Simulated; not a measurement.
Harmonic frequencies (cm⁻¹) at PBE0-D4/def2-TZVP from the program: 76, 87, 126, 198, 237, 599, 641, 670, 752, 758, 916, 926, 1016, 1035, 1091, 1237, 1297, 1302, 1431, 1436, 1466, 1469, 2519, 2530, 3010, 3010, 3085, 3086, 3132, 3132.

Each molecule was computed in one conformer, which needn't be the lowest.

Problem. Which molecule is it?
A. `BCBC`
B. `CBBC`
C. `BB(C)C`
D. `BCCB`

Solution. B.

Wall times of runs on species here: PBE0-D4/def2-TZVP vibrational analysis (4 runs), 2.4 to 3.3 min each. They ran on 2 threads of Arm Neoverse V1 or Arm Neoverse V2. Shared hosts; development build.
